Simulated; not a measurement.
# Reading a saddle point

A first-order saddle point of CH8OSSi, singlet, PBE0-D4/def2-TZVP, with one imaginary mode of 773i cm⁻¹:

```
12
angstrom
Si -0.3079 -0.6866 0.5286
S 1.9478 0.0686 1.3484
H 0.3947 -1.8904 0.0629
H -0.6878 -0.1211 1.8409
O -1.8016 -1.0748 -0.1027
H 0.7970 0.6129 0.0436
C -0.0530 0.9041 -0.8815
H 2.7061 -0.5492 0.4276
H -2.5564 -0.5997 0.2497
H -0.9360 1.4825 -0.6171
H -0.2408 0.2475 -1.7299
H 0.7381 1.6062 -1.1706
```

Program: an electronic-structure code. Basis: def2-TZVPP and def2-QZVPP. Cores are frozen in the correlated methods. Extrapolation: Hartree–Fock as exp(−7.88 √X), correlation as X^−2.97.

(1) Which contacts change along the imaginary mode, and what lies on either side? (Judge from chemistry; the calculation decides.)

(2) Which side is lower, and how far does the saddle lie above each? (An estimate is asked for; the value comes from the calculation.)

No T1 diagnostic of these runs exceeds 0.012.

Results:

(1) The calculation gives: The step is SiH₄SO ([OH][SiH2][SH]) + CH₄ → CH₆OSi ([CH3][SiH2][OH]) + H₂S, with the molecules in contact on both sides. Shortening one way: Si1–C7, S2–H6; lengthening the same way: Si1–S2, H6–C7.
```tsv
pair	one side (Å)	saddle (Å)	other side (Å)
Si1–C7	4.17	2.14	1.86
S2–H6	3.28	1.82	1.34
Si1–S2	2.14	2.52	3.89
H6–C7	1.09	1.29	4.16
```

(2) The calculation gives: The side with Si1–S2, H6–C7 short is lower by 17.13 kcal/mol; the saddle lies 67.42 kcal/mol above it and 50.30 kcal/mol above the other (CCSD(T) at an estimated basis limit (MP2 extrapolated from triple and quadruple zeta, plus CCSD(T) − MP2 in triple zeta); electronic energies).

Labels in which every atom is bracketed show which atoms are joined, not bond orders.

For scale, one of the runs: CCSD(T)/def2-TZVPP, 258 basis functions, launched by `dft run in.yaml --threads 4 --pin off --events-out ev --progress --plain --max-ram 9574MiB`. The run took 3.4 min on 4 CPU threads of an Intel Xeon (shared host), with 5.7 GiB of host memory at its peak.
